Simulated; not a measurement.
Reactions of `C[S][Ga]([Cl])[Cl]`.

Calculated with an electronic-structure code (gas phase, PBE0-D4/def2-TZVP geometries, no zero-point term in ΔE). CCSD(T)/CBS is the MP2 limit (def2-TZVPP, def2-QZVPP) plus CCSD(T) − MP2 in def2-TZVPP, frozen cores. This one scheme is used for every species. DFT in def2-TZVPP. Triplets are unrestricted, without spin–orbit coupling. def2 core potentials past Kr. For Ga, I outer-core shells are correlated without core-valence functions, which leaves a few kJ/mol of doubt a bond. Scalar relativity is left out up to krypton. Each species was taken in one conformer, which may not be the lowest.

| reaction | CCSD(T)/CBS(def2) (kcal/mol) |
| --- | --- |
| `C[S][Ga]([Cl])[Cl]` + `CC(C)(C)O` → `CC(C)(C)[O][Ga]([Cl])[Cl]` + CH₃SH | 8.3 |
| `C[S][Ga]([Cl])[Cl]` + `[NH2][Ga]([NH2])[OH]` → `C[O][Ga]([NH2])[NH2]` + `[SH][Ga]([Cl])[Cl]` | 12.0 |
| `C[S][Ga]([Cl])[Cl]` + HI → `[Cl][Ga]([Cl])[I]` + CH₃SH | -8.1 |
| `C[S][Ga]([Cl])[Cl]` + `N=C=O` → `O=C=[N][Ga]([Cl])[Cl]` + CH₃SH | ? |
| `C[S][Ga]([Cl])[Cl]` + H₂S → `[SH][Ga]([Cl])[Cl]` + CH₃SH | 0.4 |
| `C[S][Ga]([Cl])[Cl]` + `[SiH3]N1BC1` → `CB1CN1[SiH3]` + `[SH][Ga]([Cl])[Cl]` | -15.2 |
| `C[S][Ga]([Cl])[Cl]` + `O[SiH3]` → `[SiH3][O][Ga]([Cl])[Cl]` + CH₃SH | 5.9 |
| `C[S][Ga]([Cl])[Cl]` + H₂ → `C[S][GaH][Cl]` + HCl | ? |
| `C[S][Ga]([Cl])[Cl]` → `[CH2]` (triplet) + `[SH][Ga]([Cl])[Cl]` | ? |
| `C[S][Ga]([Cl])[Cl]` + H₂O → `[OH][Ga]([Cl])[Cl]` + CH₃SH | 9.7 |

**Question.** Fill in the missing values. (An estimate is asked.)

**Answer.** Computed: `C[S][Ga]([Cl])[Cl]` + `N=C=O` → `O=C=[N][Ga]([Cl])[Cl]` + CH₃SH: +4.7 kcal/mol; `C[S][Ga]([Cl])[Cl]` + H₂ → `C[S][GaH][Cl]` + HCl: +21.7 kcal/mol; `C[S][Ga]([Cl])[Cl]` → `[CH2]` (triplet) + `[SH][Ga]([Cl])[Cl]`: +101.1 kcal/mol.

Largest T1 diagnostic: 0.018, for `N=C=O`.

Wall times of runs on species here (2 to 17 atoms): PBE0-D4/def2-TZVPP single point (22 runs), 0.05 to 12 s each on 2 to 4 threads, plus one NVIDIA H100 GPU for one of the runs; CCSD(T)/def2-TZVPP single point (22 runs), 0.1 s to 17 min each on 2 to 4 threads, plus one NVIDIA H100 GPU for one of the runs. They ran on various AMD EPYC, Arm Neoverse and Intel Xeon processors (where recorded). Some hosts and some GPUs were shared, so the times are rough. The program was a development build.
